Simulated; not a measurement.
Correlation energies from several functionals, in hartree. Species: Mo [Kr] 4d5 5s1; Au [Xe] 4f14 5d10 6s1; Cu [Ar] 3d10 4s1. All-electron calculation, non-relativistic Kohn-Sham, exchange-only LDA, spin-polarised, spherical densities, point nucleus. Program: a radial shooting solver on a logarithmic mesh with Libxc functionals. Every spin shell is full or empty, so the densities are truly spherical. Functionals are evaluated on that one density, not self-consistently.

functional       Mo       Au       Cu
PW92        -3.8107  -8.2009  -2.5403
VWN5        -3.8283  -8.2346  -2.5524
PZ          -3.8036  -8.2070  -2.5354
Wigner      -2.0703  -4.2574  -1.5117
PBE         -2.0764  -4.8286  -1.3379
PBEsol      -2.3647  -5.4058  -1.5359
LYP         -1.9968  -4.2821  -1.3673
P86         -2.3579  -5.4250  -1.5213
PW91        -2.2504  -5.1786  -1.4530
OP (B88)    -1.9269  -4.1959  -1.3161
TPSS        -2.0725  -4.8253  -1.3405
revTPSS     -2.1002  -4.8668  -1.3633
SCAN        -2.0843  -4.8733  -1.3630
r2SCAN      -2.1020  -4.8872  -1.3705
Tao-Mo      -1.9932  -4.7199  -1.2743

Cost: 3 timed runs behind this took 0.28 to 0.44 s of wall time each, on one thread (processor not recorded).
